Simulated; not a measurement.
`[AlH2][NH]C#C[SiH3]` + `N[SiH2][GeH3]` → `[AlH2][NH][SiH2][GeH3]` + `NC#C[SiH3]`  (ligand exchange at the Al–N bond)

Gas-phase electronic energies from the program, PBE0-D4/def2-TZVP geometries. CCSD(T)/CBS is the MP2 limit (def2-TZVPP, def2-QZVPP) plus CCSD(T) − MP2 in def2-TZVPP, frozen cores. Functionals use def2-TZVPP. B3LYP here is the variant with VWN-RPA as its local correlation; programs differ in this. For Ge outer-core shells are correlated without core-valence functions, which leaves a few kJ/mol of doubt a bond. Scalar relativity is left out up to krypton. Each species was taken in one conformer, which may not be the lowest.

`[AlH2][NH]C#C[SiH3]`:

Cartesian coordinates in Å:
```
Al -2.849 0.148 0.595
N -1.213 0.838 0.907
C -0.067 0.422 0.367
C 0.954 0.013 -0.147
Si 2.479 -0.584 -0.902
H -4.011 0.862 1.389
H -2.960 -1.060 -0.405
H -1.097 1.616 1.545
H 2.432 -0.438 -2.381
H 3.630 0.202 -0.385
H 2.702 -2.019 -0.583
```

`N[SiH2][GeH3]`:

```xyz
10

N    -1.148    0.706   -1.197
Si   -0.831    0.031    0.356
Ge    1.462   -0.595    0.448
H    -0.557    1.439   -1.554
H    -2.101    0.836   -1.499
H    -1.707   -1.161    0.511
H    -1.111    0.926    1.522
H     2.360    0.602    0.076
H     1.778   -1.739   -0.530
H     1.854   -1.047    1.866
```

`[AlH2][NH][SiH2][GeH3]`:

Cartesian coordinates in Å:
```
Al 0.131 2.175 -1.512
N 0.754 0.774 -0.601
Si 0.222 0.134 0.916
Ge -0.567 -2.106 0.711
H 0.815 2.502 -2.902
H -1.061 2.996 -0.879
H 1.514 0.260 -1.030
H -0.882 1.007 1.396
H 1.307 0.148 1.941
H 0.526 -3.010 0.108
H -1.791 -2.177 -0.221
H -0.967 -2.703 2.073
```

`NC#C[SiH3]`:

```xyz
9

N    -0.170    0.672   -2.337
C    -0.074    0.300   -1.059
C     0.030   -0.083    0.087
Si    0.182   -0.650    1.794
H    -1.104    0.791   -2.698
H     0.472    1.387   -2.643
H    -1.159   -0.669    2.435
H     1.066    0.271    2.554
H     0.757   -2.019    1.867
```

```tsv
level	ΔE (kJ/mol)
PBE0-D4	-1.1
r2SCAN0-D4	-0.8
B3LYP	1.8
SCS-MP2/def2-QZVPP	0.8
```

(1) What does CCSD(T)/CBS give? (An estimate is asked.)

Largest T1 diagnostic among the species: 0.014.

## Answers

(1) The calculation gave: -0.4 kJ/mol. The listed levels differ from it by -0.7, -0.4, 2.2, 1.2 kJ/mol.

Leaving LDA and LC-ωPBE aside and taking each functional with its dispersion term where it has one, the values, not all of them listed here, spread over 2.2 kJ/mol, from ωB97M-V to B2PLYP. At CCSD(T), def2-SVP lies −3.4 kJ/mol from the extrapolated value and def2-TZVPP −0.4 kJ/mol.

CCSD(T)/CBS has its own doubt, a few kJ/mol and more with outer-core shells, so smaller differences from it don't rank the levels.

Wall-clock times of runs on species here (9 to 12 atoms): LC-wPBE/def2-TZVPP single point (4 runs), 2.8 to 3.4 s each; CCSD(T)/def2-SVP single point (4 runs), 2.8 to 7.5 s each; B97M-V/def2-TZVPP single point (4 runs), 9 to 13 s each; wB97M-V/def2-TZVPP single point (4 runs), 11 to 17 s each; PBE0-D4/def2-TZVP relaxation (4 runs), 18 to 73 s each; PBE0-D4/def2-TZVP vibrational analysis (4 runs), 2 to 3.2 min each. They ran on 2 to 4 threads of Arm Neoverse V1 or Intel Xeon Platinum 8488C (where recorded). Some hosts were shared, so the times are rough. The program was a development build.
